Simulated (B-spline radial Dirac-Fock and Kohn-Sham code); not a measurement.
## Cf⁷⁰⁺: eigenvalues, ΔSCF and the reference

System: the Cf⁷⁰⁺ ion, [Ar] 3d10.

The density-functional columns are spherical, spin-unpolarised Dirac-Kohn-Sham results without Breit or QED terms: −ε is minus the orbital energy of the initial state and ΔSCF the difference of two total energies. The reference in the last column comes from ΔSCF Dirac-Fock with Breit, self-energy and vacuum polarisation, finite nucleus, configuration average. All numbers are from a radial finite-basis atomic code, in eV; a selection of levels is shown. For the 1s level of heavy atoms much of the gap between ΔSCF and the reference is the Breit and QED part, -917.2 eV here; for other levels the error of the functional can be larger.

```csv
level,LDA −ε,LDA ΔSCF,Dirac-Fock
K (1s),139852.1,140760.0,139833.6
L1 (2s),30558.4,30771.7,30775.8
L2 (2p1/2),29764.8,30033.9,29895.1
L3 (2p3/2),24469.5,24679.8,24657.7
M1 (3s),11095.6,11183.6,11231.3
M2 (3p1/2),10740.2,10834.4,10846.5
M3 (3p3/2),9437.9,9520.3,9547.1
M4 (3d3/2),8897.8,8993.7,8981.3
M5 (3d5/2),8637.5,8729.7,8725.8
```

For the outermost level NIST gives 8730 ± 60 eV (theoretical); the differences from it are LDA −ε -92.46, LDA ΔSCF -0.28, Dirac-Fock -4.23 eV.

Values without a named source are computed, but for edge energies of neutral atoms, which are taken from tables.
